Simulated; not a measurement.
## Molecular dynamics of LiSi16

The input (input.yaml):

```yaml
accuracy: low
crystal:
  lattice:
    - [0.0, 5.43, 5.43]
    - [5.43, 0.0, 5.43]
    - [5.43, 5.43, 0.0]
  atoms:
    - { symbol: Si, position: [0.00285382, 0.00293218, 0.00262721] }
    - { symbol: Si, position: [0.12562034, 0.12620425, 0.12318148] }
    - { symbol: Si, position: [0.00348682, 0.00354341, 0.48953275] }
    - { symbol: Si, position: [0.12695869, 0.12698128, 0.62263507] }
    - { symbol: Si, position: [0.00247823, 0.4929202, 0.0022089] }
    - { symbol: Si, position: [0.12664131, 0.62376637, 0.12640426] }
    - { symbol: Si, position: [-0.00341952, 0.50132396, 0.50089193] }
    - { symbol: Si, position: [0.12684001, 0.6238558, 0.62250051] }
    - { symbol: Si, position: [0.49227969, 0.00274, 0.00240502] }
    - { symbol: Si, position: [0.62355393, 0.12672549, 0.12646071] }
    - { symbol: Si, position: [0.50129789, -0.00344058, 0.50091279] }
    - { symbol: Si, position: [0.62364768, 0.12692116, 0.62256938] }
    - { symbol: Si, position: [0.50112615, 0.50117853, -0.00336494] }
    - { symbol: Si, position: [0.62341618, 0.62370107, 0.12634278] }
    - { symbol: Si, position: [0.50124075, 0.50129362, 0.50086678] }
    - { symbol: Si, position: [0.62498372, 0.62496113, 0.62504995] }
    - { symbol: Li, position: [0.87654392, 0.87767701, 0.870539] }
magnetization:
  spin_polarized: true
basis:
  ecutwfc: 420.0
kpoints:
  mp_grid: { grid: [2, 2, 2] }
hamiltonian:
  xc: pbe
  dispersion: d3bj
  pseudopotentials: { kind: paw, paw: { folder: soft_1 } }
scf:
  occupations: { method: fermi_dirac, width: 0.05 }
  lower_state_search: "off"
md:
  timestep: 1
  n_steps: 200
  ensemble: nvt_langevin
  temperature: 600.0
  initial_velocities: maxwell_boltzmann
  seed: 682647
  friction: 0.05
```

Command:

```bash
$ dft run input.yaml --threads 1 --pin off --max-ram 3072MiB --backend cpu --events-out ev --progress --plain --runs-dir out
```

It starts from a relaxed structure.

Output, in part (step lines):

```
md step     0: t =     0.00 fs  T =   564.7 K  F+E_penalty+E_count = -10381.29741281 eV  E_kin = 1.240896 eV  (11 SCF iters)
md step     1: t =     1.00 fs  T =   560.4 K  F+E_penalty+E_count = -10381.29090928 eV  E_kin = 1.231469 eV  (5 SCF iters)
md step     2: t =     2.00 fs  T =   565.3 K  F+E_penalty+E_count = -10381.27240012 eV  E_kin = 1.242261 eV  (5 SCF iters)
md step     3: t =     3.00 fs  T =   531.3 K  F+E_penalty+E_count = -10381.24379098 eV  E_kin = 1.167468 eV  (6 SCF iters)
md step     4: t =     4.00 fs  T =   572.5 K  F+E_penalty+E_count = -10381.20653803 eV  E_kin = 1.258031 eV  (6 SCF iters)
md step     5: t =     5.00 fs  T =   588.0 K  F+E_penalty+E_count = -10381.16137740 eV  E_kin = 1.292188 eV  (6 SCF iters)
md step     6: t =     6.00 fs  T =   540.3 K  F+E_penalty+E_count = -10381.10960225 eV  E_kin = 1.187237 eV  (6 SCF iters)
md step     7: t =     7.00 fs  T =   460.3 K  F+E_penalty+E_count = -10381.05587571 eV  E_kin = 1.011372 eV  (6 SCF iters)
[... lines left out ...]
md step   199: t =   199.00 fs  T =   489.6 K  F+E_penalty+E_count = -10380.02149153 eV  E_kin = 1.075945 eV  (5 SCF iters)
md step   200: t =   200.00 fs  T =   467.2 K  F+E_penalty+E_count = -10380.03355089 eV  E_kin = 1.026615 eV  (5 SCF iters)
```

The steps, from the saved trajectory:

```json
{"time (fs)": "0", "T (K)": "565", "potential energy less start (eV)": "0.000"}
{"time (fs)": "6", "T (K)": "540", "potential energy less start (eV)": "0.188"}
{"time (fs)": "12", "T (K)": "448", "potential energy less start (eV)": "0.512"}
{"time (fs)": "18", "T (K)": "276", "potential energy less start (eV)": "0.810"}
{"time (fs)": "24", "T (K)": "486", "potential energy less start (eV)": "0.989"}
{"time (fs)": "30", "T (K)": "638", "potential energy less start (eV)": "1.124"}
{"time (fs)": "36", "T (K)": "791", "potential energy less start (eV)": "1.353"}
{"time (fs)": "42", "T (K)": "607", "potential energy less start (eV)": "1.474"}
{"time (fs)": "48", "T (K)": "592", "potential energy less start (eV)": "1.336"}
{"time (fs)": "54", "T (K)": "679", "potential energy less start (eV)": "1.154"}
{"time (fs)": "60", "T (K)": "676", "potential energy less start (eV)": "1.036"}
{"time (fs)": "66", "T (K)": "507", "potential energy less start (eV)": "0.975"}
{"time (fs)": "72", "T (K)": "709", "potential energy less start (eV)": "1.019"}
{"time (fs)": "78", "T (K)": "653", "potential energy less start (eV)": "1.234"}
{"time (fs)": "84", "T (K)": "609", "potential energy less start (eV)": "1.481"}
{"time (fs)": "90", "T (K)": "524", "potential energy less start (eV)": "1.577"}
{"time (fs)": "96", "T (K)": "682", "potential energy less start (eV)": "1.484"}
{"time (fs)": "102", "T (K)": "851", "potential energy less start (eV)": "1.245"}
{"time (fs)": "108", "T (K)": "682", "potential energy less start (eV)": "1.257"}
{"time (fs)": "114", "T (K)": "680", "potential energy less start (eV)": "1.257"}
{"time (fs)": "120", "T (K)": "535", "potential energy less start (eV)": "1.197"}
{"time (fs)": "126", "T (K)": "477", "potential energy less start (eV)": "1.155"}
{"time (fs)": "132", "T (K)": "336", "potential energy less start (eV)": "1.094"}
{"time (fs)": "138", "T (K)": "546", "potential energy less start (eV)": "0.990"}
{"time (fs)": "144", "T (K)": "562", "potential energy less start (eV)": "0.950"}
{"time (fs)": "150", "T (K)": "558", "potential energy less start (eV)": "0.989"}
{"time (fs)": "156", "T (K)": "494", "potential energy less start (eV)": "1.093"}
{"time (fs)": "162", "T (K)": "596", "potential energy less start (eV)": "1.187"}
{"time (fs)": "168", "T (K)": "563", "potential energy less start (eV)": "1.232"}
{"time (fs)": "174", "T (K)": "465", "potential energy less start (eV)": "1.320"}
{"time (fs)": "180", "T (K)": "542", "potential energy less start (eV)": "1.475"}
{"time (fs)": "186", "T (K)": "508", "potential energy less start (eV)": "1.592"}
{"time (fs)": "192", "T (K)": "445", "potential energy less start (eV)": "1.523"}
{"time (fs)": "198", "T (K)": "519", "potential energy less start (eV)": "1.297"}
```

The run went to its last step. A run of 0.2 ps of so small a system gives no equilibrium averages. Limits of this set-up: coarse k mesh, a small cell, in which the defect meets its images, low accuracy level.

Mean squared displacements from the first frame to the last, about the centre of mass: Si 0.05 Å², Li 0.12 Å².

Last frame:

```xyz
17
Lattice="0.0000 5.4300 5.4300 5.4300 0.0000 5.4300 5.4300 5.4300 0.0000" Properties=species:S:1:pos:R:3
Si 0.320 0.203 0.110
Si 1.445 1.648 1.529
Si 2.842 2.975 0.262
Si 4.235 4.402 1.505
Si 2.606 0.189 2.738
Si 4.126 1.429 4.145
Si 5.423 2.654 2.515
Si 6.668 3.990 4.079
Si -0.017 2.858 2.870
Si 1.472 4.115 4.187
Si 2.628 5.491 2.817
Si 4.071 7.021 4.326
Si 2.635 2.651 5.478
Si 4.040 4.061 6.727
Si 5.311 5.413 5.373
Si 6.737 6.653 6.662
Li 9.471 9.928 9.510
```

Time of the run: 20 min on 1 thread of Arm Neoverse V1 (shared host), peak memory 0.62 GiB.
